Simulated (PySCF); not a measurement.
Isomers of C6H9FSSi, mass 160.018 u with the commonest isotopes. Method used: PBE0/pcSseg-1 in PySCF (dipole) on a GFN2-xTB geometry, gas phase. One conformer each, none proved a minimum here; rigid rotors.

Question: Order these by radius of gyration √(Σ m r²/M), smallest first.
A. `[CH:1]#[C:2][C@@H:3]1[CH2:4][S:5][CH2:6][C@H:7]([F:8])[SiH2:9]1` with C2–C3–C4–S5 174°, C3–C4–S5–C6 71°, C4–S5–C6–C7 -71°, S5–C6–C7–F8 -175°
B. `[CH:1]#[C:2][C@@H:3]1[CH2:4][C@:5]1([CH2:6][F:7])[S:8][SiH3:9]` with C4–C5–C6–F7 137°, C4–C5–S8–Si9 -147°
C. `[CH3:1][Si@H:2]([CH2:3][F:4])[c:5]1[cH:6][cH:7][cH:8][s:9]1` with C1–Si2–C3–F4 -60°, C1–Si2–C5–C6 109°
D. `[CH2:1]=[C:2]1[CH2:3][C:4]([F:5])=[C:6]([S:7][SiH3:8])[CH2:9]1` with C4–C6–S7–Si8 0°
E. `[CH3:1][C:2]#[C:3][C@@:4]1([F:5])[CH2:6][SiH2:7][S:8][CH2:9]1` with C3–C4–C6–Si7 75°, C4–C6–Si7–S8 24°, C6–Si7–S8–C9 2°, Si7–S8–C9–C4 -28°

Answer: B (2.120 Å), E (2.231 Å), A (2.294 Å), C (2.322 Å), D (2.367 Å).

Question: Order these by out-of-plane moment Σ m c² = (Ia + Ib − Ic)/2, smallest first.
A. `[CH:1]#[C:2][C@@H:3]1[CH2:4][C@:5]1([CH2:6][F:7])[S:8][SiH3:9]` with C4–C5–C6–F7 137°, C4–C5–S8–Si9 -147°
B. `[CH3:1][Si@H:2]([CH2:3][F:4])[c:5]1[cH:6][cH:7][cH:8][s:9]1` with C1–Si2–C3–F4 -60°, C1–Si2–C5–C6 109°
C. `[CH2:1]=[C:2]1[CH2:3][C:4]([F:5])=[C:6]([S:7][SiH3:8])[CH2:9]1` with C4–C6–S7–Si8 0°
D. `[CH3:1][C:2]#[C:3][C@@:4]1([F:5])[CH2:6][SiH2:7][S:8][CH2:9]1` with C3–C4–C6–Si7 75°, C4–C6–Si7–S8 24°, C6–Si7–S8–C9 2°, Si7–S8–C9–C4 -28°
E. `[CH:1]#[C:2][C@@H:3]1[CH2:4][S:5][CH2:6][C@H:7]([F:8])[SiH2:9]1` with C2–C3–C4–S5 174°, C3–C4–S5–C6 71°, C4–S5–C6–C7 -71°, S5–C6–C7–F8 -175°

Answer: C (6.13 u·Å²), E (22.62 u·Å²), B (42.93 u·Å²), A (116.65 u·Å²), D (126.13 u·Å²).

Question: Order these by rotational constant C, largest first.
A. `[CH:1]#[C:2][C@@H:3]1[CH2:4][C@:5]1([CH2:6][F:7])[S:8][SiH3:9]` with C4–C5–C6–F7 137°, C4–C5–S8–Si9 -147°
B. `[CH2:1]=[C:2]1[CH2:3][C:4]([F:5])=[C:6]([S:7][SiH3:8])[CH2:9]1` with C4–C6–S7–Si8 0°
C. `[CH3:1][C:2]#[C:3][C@@:4]1([F:5])[CH2:6][SiH2:7][S:8][CH2:9]1` with C3–C4–C6–Si7 75°, C4–C6–Si7–S8 24°, C6–Si7–S8–C9 2°, Si7–S8–C9–C4 -28°
D. `[CH:1]#[C:2][C@@H:3]1[CH2:4][S:5][CH2:6][C@H:7]([F:8])[SiH2:9]1` with C2–C3–C4–S5 174°, C3–C4–S5–C6 71°, C4–S5–C6–C7 -71°, S5–C6–C7–F8 -175°

Answer: A (839.1 MHz), C (753.8 MHz), D (616.6 MHz), B (567.6 MHz).

```json
{"SMILES": "C#C[C@@H]1CSC[C@H](F)[SiH2]1", "point group": "C1", "Ia (u·Å²)": "299.58", "Ib (u·Å²)": "565.30", "Ic (u·Å²)": "819.64", "κ": "-0.48", "μa (D)": "1.13", "μb (D)": "0.16", "μc (D)": "0.12"}
{"SMILES": "C[Si@H](CF)c1cccs1", "point group": "C1", "Ia (u·Å²)": "254.04", "Ib (u·Å²)": "651.75", "Ic (u·Å²)": "819.93", "κ": "-0.77", "μa (D)": "0.13", "μb (D)": "0.45", "μc (D)": "0.70"}
{"SMILES": "CC#C[C@@]1(F)C[SiH2]SC1", "point group": "C1", "Ia (u·Å²)": "349.05", "Ib (u·Å²)": "573.65", "Ic (u·Å²)": "670.45", "κ": "-0.63", "μa (D)": "0.92", "μb (D)": "1.07", "μc (D)": "1.44"}
{"SMILES": "C=C1CC(F)=C(S[SiH3])C1", "point group": "Cs", "Ia (u·Å²)": "194.56", "Ib (u·Å²)": "708.11", "Ic (u·Å²)": "890.40", "κ": "-0.86", "μa (D)": "0.91", "μb (D)": "0.67", "μc (D)": "0.00"}
{"SMILES": "C#C[C@@H]1C[C@]1(CF)S[SiH3]", "point group": "C1", "Ia (u·Å²)": "389.20", "Ib (u·Å²)": "446.35", "Ic (u·Å²)": "602.26", "κ": "0.28", "μa (D)": "0.54", "μb (D)": "1.36", "μc (D)": "0.06"}
```

Time and hardware: 5 timed runs behind this (PBE0/pcSseg-1 NMR shielding; inputs of 18 atoms) needed 67 to 86 s of wall time each (median 83 s), on one thread of Arm Neoverse N1 (where recorded). Some hosts were shared, so the times are rough.
